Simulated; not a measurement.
**Question.** Name a neutral molecule of Al, C, O, Si and H with HOMO–LUMO gap (ωB97M-V/def2-TZVPP) between 9.60 and 9.90 eV and HOMO–LUMO gap (PBE0/def2-TZVPP) between 5.60 and 5.90 eV (PBE0-D4/def2-TZVP geometry).

**Answer.** `O[CH]([AlH2])[SiH3]` (9.67 eV, 5.87 eV); `[AlH2][CH]1O[SiH2]1` (9.66 eV, 5.86 eV); `C=[C]([AlH2])[SiH2]O` (9.78 eV, 5.86 eV). Other molecules can fit too; these were computed, each in one conformer that needn't be the lowest.

Wall-clock times of runs on species here: PBE0-D4/def2-TZVP vibrational analysis (3 runs), 2.1 to 2.9 min each. They ran on 2 to 4 threads of Arm Neoverse V1 or Intel Xeon 6975P-C (where recorded). Some shared hosts; development build.
